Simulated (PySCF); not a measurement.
C₄H₇F₃O.
Bonds: C1–O2, O2–C3, C3–C4, C4–C5, C5–F6, C5–F7, C5–F8. Hydrogens: H9, H10, H11 on C1; H12, H13 on C3; H14, H15 on C4.

Theory: PBE0-D3(BJ)/def2-SVP geometry optimisation, gas phase in PySCF 2.14.0.

**Question.** What internal coordinates does the optimisation give?

**Answer.** 
```csv
bond,length (bohr),order
C1–O2,2.634,single
O2–C3,2.634,single
C3–C4,2.863,single
C4–C5,2.841,single
"C5–F6, C5–F7, C5–F8",2.529,single
C1–H9,2.076,single
"C1–H10, C1–H11",2.094,single
"C3–H12, C3–H13",2.096,single
"C4–H14, C4–H15",2.078,single
```

Bonds in one row agree within 0.02 bohr and their mean is given. Orders are formal, as drawn. A selection of angles:
```csv
angle,degrees
O2–C1–H9,107.9
O2–C1–H10,111.9
H9–C1–H10,108.5
H10–C1–H11,107.8
C1–O2–C3,113.2
O2–C3–C4,107.9
O2–C3–H12,111.1
C4–C3–H12,109.9
H12–C3–H13,106.8
C3–C4–C5,113.2
C3–C4–H14,109.9
C5–C4–H14,108.0
H14–C4–H15,107.6
C4–C5–F6,111.7
F6–C5–F7,107.0
```

Torsions: C1–O2–C3–C4 -179° (antiperiplanar); O2–C3–C4–C5 180° (antiperiplanar); C3–C4–C5–F6 61° (synclinal).

O2 (ether oxygen) is bent (angle 113.2°). Of the pairs four or more bonds apart, F7···H13 is among the closest relative to their van der Waals radii: 2.61 Å, 98 % of the sum of Bondi's values.

Point group: Cs (every atom within 0.08 Å of its image). No PBE0-D3(BJ)/def2-SVP frequencies stand behind this structure, so it isn't proved a minimum. The numbers are those of one conformer.

Run time: the PBE0-D3(BJ)/def2-SVP geometry optimisation behind this (15 atoms in its input) took 83 s on one thread (processor not recorded).
